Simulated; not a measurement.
Values are calculated unless marked as measured or tabulated.
At XII, configuration [Xe] 4f14 5d6.

Level of theory: Dirac Kohn-Sham, LB94 model potential, spin-unpolarised, spherical densities, finite nucleus; open shells fill j = l - 1/2 first; Fermi nuclear charge, rms radius 5.5391 fm (a radial shooting solver on a logarithmic mesh with Libxc functionals).

Energy parts (eV):
| part | energy |
|---|---|
| kinetic | 736189.04 |
| electron-nucleus | -1572247.63 |
| Hartree | 224483.05 |
(The LB94 potential has no energy functional, so no total or exchange-correlation energy is given.)

Orbitals (lengths in bohr, moments of r in powers of bohr; r(max) is where P^2 peaks):
orbital,occ.,eigenvalue (eV),<1/r>,r(max),<r^2>
1s1/2,2,-96168.80,107.2,0.009295,0.0003245
2s1/2,2,-17599.15,26.71,0.05450,0.004839
2p1/2,2,-16954.77,26.71,0.03956,0.003379
2p3/2,4,-14335.48,20.84,0.04766,0.004553
3s1/2,2,-4447.426,9.773,0.1535,0.03130
3p1/2,2,-4150.221,9.702,0.1426,0.02831
3p3/2,4,-3560.218,8.163,0.1588,0.03453
3d3/2,4,-3069.148,8.070,0.1229,0.02619
3d5/2,6,-2944.821,7.736,0.1273,0.02787
4s1/2,2,-1193.851,4.157,0.3439,0.1490
4p1/2,2,-1062.964,4.057,0.3406,0.1500
4p3/2,4,-916.3160,3.521,0.3734,0.1798
4d3/2,4,-701.8818,3.340,0.3633,0.1837
4d5/2,6,-674.3946,3.222,0.3731,0.1936
4f5/2,6,-394.9652,2.927,0.3243,0.1997
4f7/2,8,-388.3152,2.883,0.3289,0.2051
5s1/2,2,-373.3762,1.821,0.7283,0.6664
5p1/2,2,-325.1309,1.715,0.7555,0.7352
5p3/2,4,-292.2501,1.522,0.8272,0.8768
5d3/2,4,-220.4129,1.321,0.9131,1.122
5d5/2,2,-215.4147,1.283,0.9364,1.175

The highest occupied level is 5d5/2 at -215.41 eV. The electron density at the nucleus is 3.505e+06 e/bohr^3. Summed over all electrons, <r^2> = 19.77 bohr^2, which gives a Langevin (diamagnetic) susceptibility term of -15.7 x 10^-6 cm^3/mol. For comparison, the ionisation energy in NIST's Atomic Spectra Database is 212 eV (theoretical). In exact Kohn-Sham theory the highest level is minus the ionisation energy, but local and semilocal functionals leave it too shallow, through self-interaction and a potential that decays too fast; potentials with the right tail come closer.

Beside tabulated values, note that spin-unpolarised runs miss the spin-polarisation part of the exchange energy of open shells.

Time and hardware: the calculation behind this needed 0.24 s of wall time on one thread (processor not recorded).
